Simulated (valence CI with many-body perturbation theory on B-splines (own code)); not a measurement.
**Level structure of Fl L**

Computed by relativistic CI+MBPT: five valence electrons over a frozen Dirac-Fock core [Kr] 4d10 4f14, radial functions for each j: 11 s, 11 p, 10 d, 8 f, 5 g, 2 h, with the one-electron correlation potential Σ1, the two-electron term Σ2, the three-electron term Σ3, Breit, model QED; selected CI, second order for the rest, scaled by the run's own slope (own B-spline code, finite nucleus).

No measured spectrum was set against this ion. As an estimate, large intervals hold to a few tenths of a per cent, small ones and those within an open d or f shell to about a per cent. The list stops below the first excitations out of the core. The start configuration was taken from a lighter ion of the sequence.

Levels 1 to 6 of 6, with energies above the lowest level, (5s^2 5p1/2^2 5p3/2) J=3/2. "Leading %" is the weight of the configuration and term that name the level; weights of strongly mixed levels are sums over their largest components and can fall short, so below about 35 % the name and the second component can differ from the true leading terms, or belong to a minority configuration. In the jj column 3d3/2^4 stands for four electrons in 3d with j = 3/2. Lifetimes count E1, E2, E3, M1 and M2 decay at the calculated energies, and are blank where another channel may lead or the interval is too uncertain; long ones can be off by a factor of two.

```csv
No.,Configuration,Term,J,E (eV),Leading %,Lifetime,Second component,Leading jj
1,5s2 5p3,2P°,3/2,0.00,49,,27 % 5s2 5p3 2D°,5s^2 5p1/2^2 5p3/2 (100 %)
2,5s2 5p2 5d,2D,3/2,176.62,43,15.7 ps,32 % 5s2 5p2 5d 4F,5s^2 5p1/2^2 5d3/2 (100 %)
3,5s2 5p2 5d,2D,5/2,232.93,36,1.06 ps,19 % 5s2 5p2 5d 4D,5s^2 5p1/2^2 5d5/2 (100 %)
4,5s2 5p3,4S°,3/2,298.23,55,4.16 ns,44 % 5s2 5p3 2D°,5s^2 5p1/2 5p3/2^2 (100 %)
5,5s2 5p3,2D°,5/2,302.61,100,6.85 ns,,5s^2 5p1/2 5p3/2^2 (100 %)
6,5s2 5p3,2P°,1/2,309.00,100,4.85 ns,,5s^2 5p1/2 5p3/2^2 (100 %)
```

The ionisation energy to 5s2 5p2 3P_0 of the next ion comes out as 2125.3 eV. All 6 levels together are meant to be complete up to 392.20 eV.

Time and hardware: the run behind this took 2.2 min of wall time on one thread of AMD EPYC 7R43 (Zen 3). The host was shared with other jobs.
